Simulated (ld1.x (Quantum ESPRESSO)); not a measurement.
# francium (Fr): PAW pseudisation with LDA (PZ), scalar-relativistic reference atom.

Fr (Z = 87), PAW, made with ld1.x (Quantum ESPRESSO) 7.5 (LDA (PZ), scalar-relativistic). Core [Xe] 4f14 5d10, reference 6s2 6p6 6d0 7s1 7p0. Waves: 6s (bound): rcut 2.25, rcutus 2.65 bohr; 7s (bound): rcut 2.25, rcutus 2.65 bohr; 6p (bound): rcut 3.60, rcutus 4.20 bohr; 7p (bound, empty): rcut 3.60, rcutus 4.20 bohr; 6d (bound, empty): rcut 4.45, rcutus 4.80 bohr; 6d channel at 2.15 Ry: rcut 4.45, rcutus 4.80 bohr. Local part: all-electron potential smoothed inside 4.80 bohr (lloc = -1). Core correction: a·sin(br)/r model core inside 1.75 bohr. Augmentation charge: PSQ, inside the norm-conserving radii.

* Cutoffs needed: 8 Ry and 12 Ry (the cutoffs (Ry, on a coarse ladder) from which the occupation-weighted sum of valence levels, in a spherical-Bessel basis at the reference potential, stays within 10 and 1 mRy of its value at 400 Ry)
* Ghost test: no extra level below or beside the all-electron valence levels (s, p, d, f tested) (spherical-Bessel basis up to 400 Ry, 20 bohr box)
* Configuration tests: test run stopped at test 4 of 9 (negative rho)
* Lowest eigenvalue of the overlap operator: 0.03 (p channel)
* Density cutoff estimated by the generator: 67 Ry

Time and hardware: the calculation behind this took 3.3 s (wall time) on one thread (processor not recorded).
